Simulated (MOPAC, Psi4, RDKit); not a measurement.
Internal rotation in SMILES C#C[SiH2]CC (C4H8Si), singlet. Scanned: dihedral C2–Si3–C4–C5; all other coordinates were relaxed at GFN2-xTB. Points at φ and −φ are mirror images. Heavy atoms are numbered in the order of the SMILES C#C[SiH2]CC, hydrogens after them in the order of the atoms that carry them; the mirror image has the same energies with the sign of each dihedral reversed.

MMFF94 // GFN2-xTB (RDKit); UFF // GFN2-xTB (RDKit); PM3, restricted, heats of formation // GFN2-xTB (MOPAC); MP2/cc-pVTZ = DF-MP2 (frozen core)/cc-pVTZ // GFN2-xTB (Psi4 1.11).

Energies relative to the lowest point of each profile, in kJ/mol; the last columns give the difference from MP2:

```csv
φ / °,MMFF94,UFF,PM3,MP2/cc-pVTZ,MMFF94 − MP2/cc-pVTZ,UFF − MP2/cc-pVTZ,PM3 − MP2/cc-pVTZ
-160,1.69,1.97,0.75,3.95,-2.27,-1.98,-3.20
-140,5.29,6.06,2.32,7.66,-2.38,-1.60,-5.34
-120,7.10,8.21,3.20,9.40,-2.30,-1.20,-6.21
-100,5.00,5.95,2.58,7.06,-2.07,-1.12,-4.49
-80,1.45,1.69,1.32,2.57,-1.12,-0.87,-1.25
-60,0.61,0.00,1.07,0.00,0.61,0.00,1.07
-40,3.61,2.91,2.54,1.77,1.83,1.14,0.76
-20,7.82,7.78,4.95,5.97,1.85,1.82,-1.02
0,9.91,10.19,6.20,8.13,1.78,2.05,-1.93
20,7.82,7.78,4.95,5.97,1.85,1.82,-1.02
40,3.61,2.91,2.54,1.77,1.83,1.14,0.76
60,0.61,0.00,1.07,0.00,0.61,0.00,1.07
80,1.45,1.69,1.32,2.57,-1.12,-0.87,-1.25
100,5.00,5.95,2.58,7.06,-2.07,-1.12,-4.49
120,7.10,8.21,3.20,9.40,-2.30,-1.20,-6.21
140,5.29,6.06,2.32,7.66,-2.38,-1.60,-5.34
160,1.69,1.97,0.75,3.95,-2.27,-1.98,-3.20
180,0.00,0.03,0.00,2.12,-2.12,-2.09,-2.12
```

MMFF94 is furthest from MP2/cc-pVTZ at -140 (-2.38 kJ/mol, below); its mean absolute difference over the points is 1.82 kJ/mol.

UFF is furthest from MP2/cc-pVTZ at 180 (-2.09 kJ/mol, below); its mean absolute difference over the points is 1.31 kJ/mol.

PM3 is furthest from MP2/cc-pVTZ at -120 (-6.21 kJ/mol, below); its mean absolute difference over the points is 2.82 kJ/mol.

MMFF94 has few fitted parameters for silicon.
